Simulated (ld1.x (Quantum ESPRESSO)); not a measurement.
# Ra: one change to a TM potential, before and after

Ra, norm-conserving Troullier–Martins (Kleinman–Bylander form), made with ld1.x (Quantum ESPRESSO) 7.5 (PBEsol, scalar-relativistic). Core [Rn], reference 6d0 7s2 7p0. Waves: 7s (bound): rc 4.20 bohr; 6d (bound, empty): rc 4.20 bohr; 7p (bound, empty): rc 4.00 bohr. Local part: the p channel. Core correction: none.

Change: all radii scaled by about 1.16 (s 4.86, p 4.64, d 4.86 bohr).

Cutoffs: the cutoffs (Ry, on a coarse ladder) from which the occupation-weighted sum of valence levels, in a spherical-Bessel basis at the reference potential, stays within 10 and 1 mRy of its value at 400 Ry; they do not see the model core or the augmentation charge, which bear on the density cutoff. Errors are all-electron minus pseudo energies relative to the spin-unpolarised reference configuration.

Problem. How do hardness, ghosts and transferability respond?

Solution. Both files are so soft that the ladder of cutoffs tells neither apart; the bound ghost in s disappears; of the 7 tests that both files solve, the error grows in 2 and shrinks in 5 by more than 15 % and 0.3 meV (median size 29.3 → 11.2 meV).

| quantity | base | changed |
| --- | --- | --- |
| cutoff, loose | 6 Ry | 6 Ry |
| cutoff, tight | 6 Ry | 6 Ry |
| bound ghosts | s | none |
| error for 6d0 7s1 7p0, meV [ΔE 5.47 eV] | -3.9 | +21 |
| error for 6d0 7s1.5 7p0, meV [ΔE 2.18 eV] | -2.6 | +4.5 |
| error for 6d0 7s1 7p1, meV [ΔE 2.37 eV] | +29 | +11 |
| error for 6d1 7s0 7p0, meV [ΔE 7.09 eV] | +52 | -5.6 |
| error for 6d1 7s1 7p0, meV [ΔE 1.99 eV] | +61 | +34 |
| error for 6d0 7s0 7p1, meV [ΔE 8.54 eV] | +256 | +104 |
| error for 6d0.5 7s1.5 7p0, meV [ΔE 0.99 eV] | +23 | +11 |

 A true bound ghost makes a file unfit for plane-wave use even where its test errors are small: the radial tests pick states by their node count and pass the ghost by.

Of two timed runs behind this, the shorter took 4.3 s of wall time and the longer 4.5 s, on one thread (processor not recorded).
